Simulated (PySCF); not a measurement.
Compound: C₈H₉F₃.
Geometry (PBE0-D3(BJ)/def2-SVP, Å), atoms numbered from 1 in this order:
```
atom  x, y, z in Å
F1     2.6097    0.2336    2.2718
C2     2.9195   -0.1296    1.0469
F3     4.2131   -0.2521    0.8858
C4     2.0110   -0.3428    0.0948
F5     2.4488   -0.7045   -1.1189
C6     0.5471   -0.2202    0.2394
C7    -0.2897   -1.4302   -0.2645
C8    -1.1586   -0.4789   -1.0930
C9    -2.2505    0.2820   -0.3025
C10   -1.3264    1.5200   -0.2023
C11   -0.1785    0.6932   -0.7942
H12    0.3239    0.0680    1.2767
H13   -0.7907   -2.0390    0.5041
H14    0.3167   -2.0903   -0.9010
H15   -1.4242   -0.7868   -2.1140
H16   -2.5059   -0.1862    0.6612
H17   -3.1878    0.4497   -0.8517
H18   -1.1587    1.9517    0.7975
H19   -1.6425    2.3306   -0.8754
H20    0.4709    1.1454   -1.5571
```

The closed-shell ground state was solved at several levels (PySCF, density fitting, gas phase, non-relativistic).

| level | basis functions | total energy (Eh) | HOMO (eV) | LUMO (eV) | gap (eV) | dipole (D) |
| --- | --- | --- | --- | --- | --- | --- |
| mPW1PW91/pcSseg-2 | 522 | -609.8019 | -6.97 | 0.51 | 7.48 | 2.11 |
| CAM-B3LYP/def2-SVPD | 301 | -609.0417 | -8.44 | 1.14 | 9.58 | 2.25 |
| B3LYP/pcJ-1 | 387 | -609.7116 | -6.74 | 0.39 | 7.13 | 2.01 |

(1) Estimate the row for PBE0/pcSseg-1, a basis of 232 functions; the other rows only guide the guess.

(2) Over all these levels, which gives the widest orbital gap and which the narrowest?

(3) How far do the dipole and the HOMO energy spread over the levels?

Answers

(1) Total energy -608.9916 Eh, HOMO -6.95 eV, LUMO 0.65 eV, gap 7.60 eV, dipole 2.00 D.

(2) CAM-B3LYP/def2-SVPD (range-separated hybrid) has the widest, 9.58 eV, and B3LYP/pcJ-1 (global hybrid, 20 % exact exchange) the narrowest, 7.13 eV. Functional and basis both differ between the two, so the spread mixes both effects.

(3) The dipole runs from 2.00 to 2.25 D (mean 2.09 D) and the HOMO from -8.44 to -6.74 eV.

One conformer stands for the species.

Wall-clock times with 20 atoms in the input: PBE0/pcSseg-1 NMR shielding, 38 s; TDDFT CAM-B3LYP/def2-SVPD, 98 s; B3LYP/pcJ-1 indirect spin-spin coupling, 2.2 min; mPW1PW91/pcSseg-2 NMR shielding, 2.3 min. They ran on 2 threads of Intel Xeon. Each time covers all that its run computed. The hosts were shared with other jobs, which can slow a run.
